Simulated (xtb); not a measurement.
CClF2 (SMILES F[C](F)Cl), doublet, at a GFN2-xTB geometry, atoms displaced at random by about 0.05 Å a coordinate.

The xtb input:
```
$ xtb mol.xyz --gfn 2 --uhf 1 --opt --json

# file mol.xyz
4

F     -1.22702032    -0.99592145     0.03077882
C     -0.42993371     0.08247377     0.35692337
F     -0.94554013     1.23703638    -0.18327555
Cl     1.30479540    -0.08694590    -0.02676470
```

Problem. What is the computed dipole moment at the end of the optimisation (GFN2-xTB (xtb))?

Solution. 1.39 D

Problem. What total energy at the end of the optimisation does GFN2-xTB give?

Solution. -16.070701 Ha
